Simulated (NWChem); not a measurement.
```json
[
 {"": "A", "SMILES": "[SH][Mg][Cl]", "formula": "MgHSCl", "geometry optimised at": "PBE0/def2-SVP"},
 {"": "B", "SMILES": "[SH][Sn][Cl]", "formula": "SnHSCl, singlet", "geometry optimised at": "PBE0/def2-SVP"},
 {"": "C", "SMILES": "[SH][Sn][I]", "formula": "SnHSI, singlet", "geometry optimised at": "PBE0/def2-SVP"},
 {"": "D", "SMILES": "FC(F)Cl", "formula": "CHClF2", "geometry optimised at": "PBE0/def2-SVP"}
]
```

Rank by vertical ionisation energy (ΔSCF), lowest first, as NWChem gives it at PBE/def2-SVP; def2 core potentials past Kr. Flexible species stand in one conformer each, which need not be the lowest.

C (8.69 eV), B (9.15 eV), A (9.49 eV), D (11.96 eV)
